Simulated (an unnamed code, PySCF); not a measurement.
In(F)(Cl)2(SH2) (Cl2FH2InS), SMILES S.[In]([Cl])([Cl])[F] (of its parts, which are bonded in the computed structure), neutral, multiplicity 1.

Coordinates come from a B3LYP-D3(BJ)/def2-SVP optimisation. The structure was generated by enumeration; whether it is a known compound was not checked. The def2 effective core potentials stand for the cores of In; spin–orbit coupling is left out.

Vertical ionisation energy (IE) and electron affinity (EA) in eV. Rows of orbital energies are one-electron estimates. Where ΔSCF, EOM or ADC give a negative EA the extra electron is unbound and the value depends on the basis.

```
level                                                                  IE    EA
------------------------------------------------------------------  -----  ----
−ε(HOMO), −ε(LUMO), ωB97X/def2-TZVP (PySCF)                         11.52  0.47
−ε(HOMO), −ε(LUMO), PBE/def2-TZVP (PySCF)                            7.62  3.34
ΔSCF, PBE/def2-SVPD (unnamed code), final states of multiplicity 2 and 2  10.45  1.14
```

Q: What vertical singlet–triplet gap does ΔSCF give with CAM-B3LYP/def2-SVPD (unnamed code) and with PBE/def2-SVPD (unnamed code)? (Estimate from the structure and the level; the computed values follow.)

A: 5.23 and 4.34 eV (triplet above singlet where positive).
